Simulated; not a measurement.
Program: an electronic-structure code.

input.yaml

```yaml
crystal:
  periodic: [false, false, false]
  atoms:
    - { symbol: Al, position_ang: [-0.07049, 0.128199, 0.215666] }
    - { symbol: F, position_ang: [0.307633, 1.275704, 1.365204] }
    - { symbol: F, position_ang: [1.165708, -0.575707, -0.676381] }
    - { symbol: F, position_ang: [-1.613509, 0.070784, -0.412896] }
    - { symbol: Si, position_ang: [0.179699, -2.733438, 1.075627] }
    - { symbol: H, position_ang: [-0.359828, -2.971673, -0.295142] }
    - { symbol: H, position_ang: [1.658728, -2.892504, 1.190581] }
    - { symbol: H, position_ang: [-0.56352, -3.529884, 2.10456] }
    - { symbol: H, position_ang: [-0.152622, -1.288179, 1.502979] }
basis:
  gaussian: { orbitals: def2-SVP }
hamiltonian:
  xc: pbe
neb:
  order_check: false
  images: 5
  f_tol: 0.03
  max_iterations: 8
  initial_path: linear
  final_atoms:
    - { symbol: Al, position_ang: [0.07873238, -0.3538146, -0.17592547] }
    - { symbol: F, position_ang: [-0.21125901, 0.06389814, 1.76347223] }
    - { symbol: F, position_ang: [1.48969405, 0.48604919, -0.51836772] }
    - { symbol: F, position_ang: [-1.35240766, 0.18806618, -0.86463781] }
    - { symbol: Si, position_ang: [0.20025242, -2.66258644, 0.64188871] }
    - { symbol: H, position_ang: [-0.87293953, -3.64980618, 0.27968755] }
    - { symbol: H, position_ang: [1.5331652, -3.35108674, 0.72616333] }
    - { symbol: H, position_ang: [-0.10943987, -2.36121073, 2.14254862] }
    - { symbol: H, position_ang: [-0.20399898, -0.87620682, 2.07536856] }
  n_images: 5
```

Launched with:

```bash
$ dft run input.yaml --threads 2 --pin off --max-ram 3072MiB --backend cpu --events-out ev --progress --plain --runs-dir out
```

Question: Does this input run?

Answer: The program refused the input.

```
Error: YAML parse error: error: line 33 column 3: unknown field `n_images`, expected one of images, spring, climbing, order_check, relax_end_points, f_tol, exx_force_gate, max_iterations, max_displacement, density_extrapolation, optimiser, initial_path, freeze_fraction, magnetization_jump, magnetization_bend, levels_near_fermi, parallel_images, constraints, final_atoms
  --> <input>:33:3
   |
31 |     - { symbol: H, position_ang: [-0.10943987, -2.36121073, 2.14254…
32 |     - { symbol: H, position_ang: [-0.20399898, -0.87620682, 2.07536…
33 |   n_images: 5
   |   ^ unknown field `n_images`, expected one of images, spring, climbing, order_check, relax_end_points, f_tol, exx_force_gate, max_iterations, max_displacement, density_extrapolation, optimiser, initial_path, freeze_fraction, magnetization_jump, magnetization_bend, levels_near_fermi, parallel_images, constraints, final_atoms
```

Cost: the PBE/def2-SVP path search behind this (9 atoms in its input) lasted 0.04 s of wall time on 2 threads of AMD EPYC 7R43 (Zen 3). The host was shared, so the time is rough. The program was a development build.
